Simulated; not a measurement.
Someone proposes this structure and relaxes it. C7H7 (charge +1) (intended: SMILES [CH+]1C=CC=CC=C1), flat start with 0.12 A of noise.

```xyz
14

C      1.7551    -0.0342     0.0525
C      0.9658     1.2052     0.0558
C     -0.2611     1.5733    -0.0040
C     -1.4033     0.6847     0.0108
C     -1.6817    -0.6300     0.0258
C     -0.3283    -1.7272    -0.0519
C      0.9687    -1.3344     0.1188
H      2.6855     0.1031     0.0282
H      1.6920     1.9485    -0.1140
H     -0.6312     2.9274     0.1229
H     -2.5953     1.1501     0.0107
H     -2.3926    -1.1529     0.0759
H     -0.4657    -2.6644    -0.1128
H      1.6920    -2.0489    -0.2186
```
Charge +1, spin multiplicity 1.

Describe the outcome of relaxing it with PBE0-D3(BJ)/def2-TZVP, restricted.

After 5 energy evaluations the energy has fallen by 673.0 kJ/mol and the intended bonds are there. The end point (D7h): minimum.

Final geometry:
```xyz
14

C      1.6004     0.0035    -0.0211
C      0.9955     1.2533     0.0132
C     -0.3591     1.5594     0.0378
C     -1.4433     0.6912     0.0346
C     -1.4406    -0.6975     0.0048
C     -0.3532    -1.5609    -0.0290
C      1.0002    -1.2489    -0.0403
H      2.6860     0.0059    -0.0351
H      1.6707     2.1034     0.0221
H     -0.6027     2.6170     0.0631
H     -2.4222     1.1599     0.0582
H     -2.4177    -1.1705     0.0082
H     -0.5927    -2.6195    -0.0489
H      1.6787    -2.0960    -0.0677
```

Bonds are judged by distance (1.2 times the sum of covalent radii, 1.32 for bridging hydrogen, 1.5 where pieces are held stiffly; atoms across a flat four-ring of two O, N, S or halogen bridges, and doubly bridged s-block atoms, are not joined).
